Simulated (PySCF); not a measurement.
Species: C₃H₈FNOSi.
Cartesian coordinates in Å at the GFN2-xTB level; atoms count from 1:
```
atom  x, y, z in Å
C1     2.8355    0.8763    0.7377
N2     1.8204    0.1664    0.8860
Si3    1.0826   -1.1232    0.0141
F4     1.7179   -1.4701   -1.4211
O5    -0.4032   -0.7019   -0.4234
C6    -1.4555   -0.1741    0.3387
C7    -2.4188    0.5656   -0.5767
H8     3.5381    0.7909   -0.0958
H9     3.0595    1.6423    1.4777
H10    1.1967   -2.3035    0.8458
H11   -1.9667   -1.0014    0.8458
H12   -1.0585    0.5036    1.1017
H13   -3.2374    0.9822    0.0035
H14   -1.8958    1.3699   -1.0874
H15   -2.8190   -0.1150   -1.3232
```

A PySCF run (density fitting, gas phase, GFN2-xTB geometry) gave HOMO -5.77 eV, LUMO -2.18 eV, dipole 1.92 D and E = -634.607 Eh.

Question: Which of these levels was it?
A. PBE0/def2-SVP
B. PBE0/6-311+G(2d,p)
C. LDA/6-31G*
D. PBE0/3-21G
E. PBE0/def2-SVPD

Answer: C. It is LDA/6-31G*. All candidates on this geometry:

| level and settings | kind | basis functions | SCF cycles | E (Eh) | HOMO (eV) | LUMO (eV) | dipole (D) |
| --- | --- | --- | --- | --- | --- | --- | --- |
| LDA/6-31G* | LDA | 118 | 15 | -634.6067 | -5.77 | -2.18 | 1.92 |
| PBE0/6-311+G(2d,p) | global hybrid | 245 | 14 | -638.1546 | -7.42 | -1.29 | 2.18 |
| PBE0/def2-SVPD | global hybrid | 214 | 14 | -637.7004 | -7.42 | -1.27 | 2.18 |
| PBE0/def2-SVP, grid level 1, fitting basis def2-universal-jkfit | global hybrid | 142 | 10 | -637.6714 | -7.25 | -1.01 | 2.07 |
| PBE0/3-21G, start guess atom, energy threshold 1e-06 Eh | global hybrid | 83 | 8 | -634.5652 | -6.96 | -0.72 | 2.20 |

The nearest other candidate, by the summed differences of HOMO and LUMO, is PBE0/6-311+G(2d,p): its HOMO differs by -1.65 eV and its LUMO by +0.89 eV. Cycle counts include a coarse-grid stage where the run had one. All basis functions are spherical, in the Pople sets too.

Cost: 5 timed runs behind this (inputs of 15 atoms) took 11 to 73 s of wall time each (median 25 s), on one thread of Arm Neoverse N1. Among them: PBE0/3-21G NMR shielding, 11 s; LDA/6-31G* NMR shielding, 25 s; PBE0/6-311+G(2d,p) NMR shielding, 64 s; TDDFT PBE0/def2-SVPD, 73 s. This isn't a like-for-like benchmark. The hosts were shared with other jobs.
